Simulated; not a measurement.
Results of a calculation; reference values are marked as such.
Tl2+, 79 electrons, occupied as [Xe] 4f14 5d10 6s0.75 5f0.25 (fractional occupations, a model configuration).

Code: a radial shooting solver on a logarithmic mesh with Libxc functionals. Model: Dirac Kohn-Sham, HCTH/407, spin-unpolarised, spherical densities, finite nucleus; open shells fill j = l - 1/2 first; Fermi nuclear charge, rms radius 5.4759 fm.

Energy parts (eV):
part                       energy
total                  -552223.03
kinetic                 639192.59
electron-nucleus      -1393207.31
Hartree                 212490.22
exchange-correlation    -10698.53

Orbitals (lengths in bohr, moments of r in powers of bohr; <r^-3> diverges for s and p1/2; r(max) is where P^2 peaks):
| orbital | occ. | eigenvalue (eV) | r(max) | <r^-3> | <1/r> | small-component weight |
|---|---|---|---|---|---|---|
| 1s1/2 | 2 | -85432.48 | 0.01004 | - | 99.31 | 9.51e-02 |
| 2s1/2 | 2 | -15227.83 | 0.05838 | - | 24.52 | 2.19e-02 |
| 2p1/2 | 2 | -14628.34 | 0.04279 | - | 24.49 | 2.20e-02 |
| 2p3/2 | 4 | -12563.23 | 0.05039 | 22400 | 19.69 | 1.94e-02 |
| 3s1/2 | 2 | -3651.866 | 0.1642 | - | 8.998 | 7.35e-03 |
| 3p1/2 | 2 | -3379.582 | 0.1530 | - | 8.916 | 7.31e-03 |
| 3p3/2 | 4 | -2920.154 | 0.1684 | 5265 | 7.661 | 6.55e-03 |
| 3d3/2 | 4 | -2468.012 | 0.1308 | 924.0 | 7.563 | 6.45e-03 |
| 3d5/2 | 6 | -2369.693 | 0.1350 | 758.2 | 7.281 | 6.25e-03 |
| 4s1/2 | 2 | -831.1913 | 0.3694 | - | 3.820 | 2.52e-03 |
| 4p1/2 | 2 | -713.4681 | 0.3669 | - | 3.713 | 2.43e-03 |
| 4p3/2 | 4 | -601.5316 | 0.3983 | 1287 | 3.277 | 2.14e-03 |
| 4d3/2 | 4 | -408.5895 | 0.3899 | 204.4 | 3.080 | 1.94e-03 |
| 4d5/2 | 6 | -387.6514 | 0.3994 | 163.8 | 2.981 | 1.86e-03 |
| 5s1/2 | 2 | -150.9150 | 0.8083 | - | 1.574 | 6.64e-04 |
| 4f5/2 | 6 | -138.0094 | 0.3548 | 35.50 | 2.633 | 1.50e-03 |
| 4f7/2 | 8 | -133.3675 | 0.3594 | 33.67 | 2.595 | 1.47e-03 |
| 5p1/2 | 2 | -111.2600 | 0.8492 | - | 1.450 | 5.78e-04 |
| 5p3/2 | 4 | -90.8990 | 0.9273 | 230.1 | 1.289 | 4.87e-04 |
| 5d3/2 | 4 | -36.5600 | 1.090 | 23.23 | 0.9951 | 3.00e-04 |
| 5d5/2 | 6 | -34.2488 | 1.124 | 18.06 | 0.9576 | 2.81e-04 |
| 6s1/2 | 0.75 | -26.5198 | 1.974 | - | 0.5671 | 1.06e-04 |
| 5f5/2 | 0.25 | -5.6128 | 4.961 | 0.03701 | 0.1988 | 9.41e-06 |
| 5f7/2 | 0 | -5.6095 | 4.966 | 0.03601 | 0.1984 | 9.37e-06 |

The highest occupied level is 5f5/2 at -5.613 eV. Summed over all electrons, <r^2> = 51.92 bohr^2, which gives a Langevin (diamagnetic) susceptibility term of -41.1 x 10^-6 cm^3/mol.

Cost: the calculation behind this needed 0.22 s (wall time) on one thread (processor not recorded).
